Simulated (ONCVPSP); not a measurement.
PBEsol ONCV dataset for Al (Z = 13), scalar-relativistic all-electron reference.

```json
{
 "Element": "Al",
 "Generator": "ONCVPSP 4.0.1",
 "Type": "optimised norm-conserving Vanderbilt (ONCV)",
 "Functional": "PBEsol",
 "Relativity": "scalar-relativistic",
 "Frozen core": "[Ne]",
 "Valence charge": "3",
 "Reference configuration": "3s2 (charge +1)",
 "Partial waves": "3s: rc 2.15 bohr, ncon 4, nbas 7, qcut 3.7 1/bohr, 3 projectors, debl 2.5 Ha; p scattering state at 0.02 Ha: rc 1.85 bohr, ncon 4, nbas 7, qcut 4.1 1/bohr, 2 projectors, debl 1.1 Ha; d scattering state at 0.04 Ha: rc 2.20 bohr, ncon 4, nbas 9, qcut 5 1/bohr, 2 projectors, debl 3.1 Ha",
 "Local potential": "polynomial inside 1.60 bohr (lpopt 5, dvloc0 1 Ha)",
 "Core correction": "none"
}
```

In the p channel the program set the typed energies aside and used 0.050, 1.150 Ha.

All-electron outer shells of the reference configuration (PBEsol, scalar-relativistic, ld1.x):

```json
{"shell": "2p", "level (eV)": "-77.88", "outermost node (bohr)": "–", "outermost maximum (bohr)": "0.43"}
{"shell": "3s", "level (eV)": "-14.77", "outermost node (bohr)": "0.80", "outermost maximum (bohr)": "2.01"}
```

Results:

- Cutoffs needed: 5.5 Ha and 10 Ha (the cutoffs (Ha) at which the residual kinetic energy of the hardest occupied pseudo-wave falls to 1 and 0.1 mHa per electron) The cutoffs count occupied waves only; projector 2 of the p channel, the hardest unoccupied one, needs 44 Ha at the loose tolerance.
- Ghost test: no bound ghost flagged; GHOST(+) flagged for s at 207.5 eV
- Configuration tests: 1 of 4 tests not solved or not reliable

Generation and tests took about 3.9 s on one core of a shared server CPU.
